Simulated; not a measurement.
The numbers below are computed, except where a source is named.
Q: Excited configurations of the thorium ion Th2+: one electron is placed in a higher orbital outside [Rn] 5f1. The ground configuration is [Rn] 5f1 6d1. Level of theory: scalar-relativistic Kohn-Sham, PBE, spin-polarised, spherical densities, finite nucleus; open shells are filled with parallel spins first (spin-orbit coupling, left out, can overturn this in heavy ions); Fermi nuclear charge, rms radius 5.7848 fm (a radial shooting solver on a logarithmic mesh with Libxc functionals). Excitation = E - E(ground); binding = E(ion) - E, where the ion is the core of charge +3; n* = 3/sqrt(2 binding) in atomic units, and the quantum defect is n - n*.

outer orbital  excitation (eV)  binding (eV)     n*  quantum defect  eigenvalue (eV)  <r> (bohr)
6f                      10.113         7.728  3.981           2.019           -6.265       6.146
7s                      -0.395        18.236  2.591           4.409          -15.449       3.595
7d                       8.891         8.950  3.699           3.301           -7.572       6.273
7f                      12.669         5.172  4.866           2.134           -4.322       10.38

Estimate the row for 7p.

A: excitation (eV) 4.288; binding (eV) 13.553; n* 3.006; quantum defect 3.994; eigenvalue (eV) -11.451; <r> (bohr) 4.491. The Delta-SCF ionisation energy is 17.841 eV (NIST Atomic Spectra Database: 18.32 eV, semi-empirical). Self-interaction in the functional shifts the binding energies and quantum defects, so they are the method's values and not measured ones. Open shells are spherical and high-spin; term and fine-structure splittings are not resolved. Spin-orbit splitting is averaged out at the scalar-relativistic level. A negative excitation energy means that this level of theory puts the configuration below the NIST ground configuration.

Cost: 7 timed runs behind this needed 0.41 to 0.51 s of wall time each (median 0.43 s), on one thread (processor not recorded).
